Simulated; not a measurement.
Values are calculated unless marked as measured or tabulated.
Lr56+, 47 electrons, occupied as [Kr] 4d10 4f1. Code: a radial shooting solver on a logarithmic mesh with Libxc functionals. Model: scalar-relativistic Kohn-Sham, PBE, spin-polarised, spherical densities, finite nucleus; open shells are filled with parallel spins first (spin-orbit coupling, left out, can overturn this in heavy ions); Fermi nuclear charge, rms radius 5.95 fm (estimated from 0.836 A^(1/3) + 0.57 fm).

Normalised radial functions P(r) = r R(r), r in bohr:

r,4s down,4p up
0.000489,0.2991,0.0064
0.0005514,0.3218,0.0077
0.0006217,0.3457,0.0093
0.0007009,0.3708,0.0112
0.000784,0.3952,0.0133
0.0008839,0.4224,0.0160
0.0009966,0.4505,0.0193
0.001124,0.4794,0.0232
0.001267,0.5087,0.0280
0.001429,0.5383,0.0337
0.001611,0.5677,0.0405
0.001802,0.5944,0.0481
0.002031,0.6218,0.0578
0.00229,0.6472,0.0693
0.002582,0.6696,0.0831
0.002911,0.6879,0.0995
0.003283,0.7009,0.1190
0.003701,0.7072,0.1420
0.00414,0.7055,0.1671
0.004668,0.6939,0.1985
0.005263,0.6702,0.2351
0.005934,0.6325,0.2774
0.00669,0.5788,0.3260
0.007543,0.5071,0.3811
0.008505,0.4161,0.4431
0.009513,0.3127,0.5069
0.01073,0.1823,0.5811
0.01209,0.0326,0.6599
0.01363,-0.1337,0.7412
0.01537,-0.3116,0.8218
0.01733,-0.4938,0.8970
0.01954,-0.6702,0.9609
0.02186,-0.8183,1.0036
0.02465,-0.9446,1.0227
0.02779,-1.0207,1.0044
0.03133,-1.0290,0.9385
0.03533,-0.9539,0.8155
0.03983,-0.7847,0.6291
0.04491,-0.5192,0.3776
0.05023,-0.1929,0.0894
0.05664,0.2173,-0.2618
0.06386,0.6500,-0.6303
0.072,1.0492,-0.9770
0.08118,1.3486,-1.2535
0.09153,1.4820,-1.4071
0.1032,1.3964,-1.3901
0.1154,1.0971,-1.1921
0.1301,0.5567,-0.7808
0.1467,-0.1497,-0.1945
0.1654,-0.9180,0.4969
0.1865,-1.6208,1.1929
0.2103,-2.1370,1.7814
0.2371,-2.3825,2.1647
0.2652,-2.3471,2.2866
0.2991,-2.0671,2.1646
0.3372,-1.6295,1.8367
0.3802,-1.1476,1.3978
0.4286,-0.7179,0.9503
0.4833,-0.3955,0.5728
0.5449,-0.1895,0.3029
0.6095,-0.0830,0.1467
0.6872,-0.0291,0.0578
0.7748,-0.0084,0.0190
0.8736,-0.0020,0.0051

4s down: eigenvalue -4734.8 eV, 3 radial nodes at r = 0.0124, 0.0532, 0.143 bohr, <r> = 0.252 bohr, 90 % of the charge inside 0.358 bohr. 4p up: eigenvalue -4136.0 eV, 2 radial nodes at r = 0.0518, 0.152 bohr, <r> = 0.271 bohr, 90 % of the charge inside 0.388 bohr.

The calculation behind this took 0.21 s of wall time on one thread (processor not recorded).
